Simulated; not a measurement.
Reactions of CH$_{5}$FN$_{2}$Si, SMILES `C=N[SiH](N)F`.

Gas-phase electronic energies from the program, PBE0-D4/def2-TZVP geometries. CBS: MP2 limit from def2 TZ/QZ plus the TZ coupled-cluster correction, frozen cores. This one scheme is used for every species. Double bonds are as drawn, so ΔE can hold a change between cis and trans. DFT in def2-TZVPP. B3LYP here is the variant with VWN-RPA as its local correlation; programs differ in this. One conformer a species, not always the lowest.

```tsv
reaction	r2SCAN-D4 (eV)	B3LYP-D4 (eV)	PBE-D4 (eV)	PBE0-D4 (eV)
`C=N[SiH](N)F` + `CCl` → `C=N[SiH](F)CCl` + NH₃	0.74	0.75	0.67	0.72
`C=N[SiH](N)F` + `CO[SiH2]N` → `CO[SiH](N)F` + `C=N[SiH2]N`	-0.03	-0.02	-0.02	-0.02
`C=N[SiH](N)F` → `N=C[SiH](N)F`	0.58	0.59	0.49	0.54
`C=N[SiH](N)F` + `NCSCO` → `C=N[SiH](N)O` + `NCSCF`	0.61	0.60	0.60	0.61
`C=N[SiH](N)F` + H₂O → `C=N[SiH](N)O` + H–F	0.49	0.49	0.46	0.46
`C=N[SiH](N)F` + `C[SiH2]C=N` → `N=C[SiH](N)F` + `C=N[SiH2]C`	0.06	0.05	0.04	0.06
`C=N[SiH](N)F` + `C/C(O)=C/CCl` → `C=N[SiH](F)CCl` + `C/C(O)=C/N`	0.94	0.93	0.83	0.87
`C=N[SiH](N)F` + CH₃SH → `CS[SiH](N)F` + `C=N`	-0.19	-0.14	-0.25	-0.22
`C=N[SiH](N)F` + `CCO[SiH2]N` → `N[SiH2]O[SiH](N)F` + `C=NCC`	-1.22	-1.20	-1.16	-1.20
`C=N[SiH](N)F` → `N[Si]1(F)CN1`	0.53	0.72	0.50	0.47
```

Problem. Give the CCSD(T)/CBS values in the same order. (Estimate.)

Solution. The program gave: 0.74, -0.03, 0.57, 0.62, 0.47, 0.06, 0.97, -0.17, -1.25, 0.64 eV.

Largest T1 diagnostic: 0.012, for `C=N[SiH](N)F`.

Wall-clock times of runs on species here (2 to 14 atoms): PBE-D4/def2-TZVPP single point (24 runs), 0.2 to 15 s each on 2 to 4 threads, plus one NVIDIA H100 GPU for 2 of the runs; PBE0-D4/def2-TZVP vibrational analysis (15 runs), 0.8 s to 3 min each on 2 to 4 threads. They ran on various AMD EPYC, Arm Neoverse and Intel Xeon processors (where recorded). Some hosts and some GPUs were shared, and the program was a development build.
